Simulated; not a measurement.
Re2+, configuration [Kr] 4d10 4f14 5s1 5p6 5d5 5f1 (not the ground configuration).

Method: scalar-relativistic Kohn-Sham, SCAN, spin-unpolarised, spherical densities, finite nucleus; meta-GGA in the generalised Kohn-Sham scheme; Fermi nuclear charge, rms radius 5.3698 fm; computed with a radial shooting solver on a logarithmic mesh with Libxc functionals.

Energy parts (eV):
total: -454081.51
kinetic: 501626.23
electron-nucleus: -1121850.95
Hartree: 175139.47
exchange-correlation: -8996.27

Orbitals (lengths in bohr, moments of r in powers of bohr; r(90%) holds 90 % of the orbital's charge):
1s: occ. 2; eigenvalue (eV) -71758.63; <r^4> 5.464e-07; <r> 0.01804; <r^2> 0.0004481; r(90%) 0.0329
2s: occ. 2; eigenvalue (eV) -12492.71; <r^4> 0.00008163; <r> 0.07618; <r^2> 0.006871; r(90%) 0.118
2p: occ. 6; eigenvalue (eV) -10903.22; <r^4> 0.00006458; <r> 0.06834; <r^2> 0.005707; r(90%) 0.111
3s: occ. 2; eigenvalue (eV) -2926.548; <r^4> 0.002982; <r> 0.1972; <r^2> 0.04447; r(90%) 0.289
3p: occ. 6; eigenvalue (eV) -2454.912; <r^4> 0.003229; <r> 0.1978; <r^2> 0.04535; r(90%) 0.296
3d: occ. 10; eigenvalue (eV) -1919.197; <r^4> 0.002503; <r> 0.1793; <r^2> 0.03769; r(90%) 0.278
4s: occ. 2; eigenvalue (eV) -639.5398; <r^4> 0.06934; <r> 0.4404; <r^2> 0.2189; r(90%) 0.631
4p: occ. 6; eigenvalue (eV) -484.1430; <r^4> 0.09235; <r> 0.4682; <r^2> 0.2492; r(90%) 0.680
4d: occ. 10; eigenvalue (eV) -288.3945; <r^4> 0.1342; <r> 0.4997; <r^2> 0.2891; r(90%) 0.748
4f: occ. 14; eigenvalue (eV) -71.8379; <r^4> 0.3745; <r> 0.5761; <r^2> 0.4106; r(90%) 0.944
5s: occ. 1; eigenvalue (eV) -113.9110; <r^4> 2.021; <r> 1.024; <r^2> 1.176; r(90%) 1.47
5p: occ. 6; eigenvalue (eV) -74.2073; <r^4> 3.787; <r> 1.184; <r^2> 1.583; r(90%) 1.72
5d: occ. 5; eigenvalue (eV) -28.9928; <r^4> 16.53; <r> 1.645; <r^2> 3.132; r(90%) 2.49
5f: occ. 1; eigenvalue (eV) -6.2036; <r^4> 1685; <r> 5.372; <r^2> 32.86; r(90%) 8.02

The highest occupied level is 5f at -6.204 eV. The electron density at the nucleus is 1.647e+06 e/bohr^3 (large components only). Summed over all electrons, <r^2> = 70.55 bohr^2, which gives a Langevin (diamagnetic) susceptibility term of -55.9 x 10^-6 cm^3/mol.

Empty levels of this run are not shown, since the potential may be unsettled where no density lies.

Time and hardware: the calculation behind this took 0.2 s of wall time on one thread (processor not recorded).
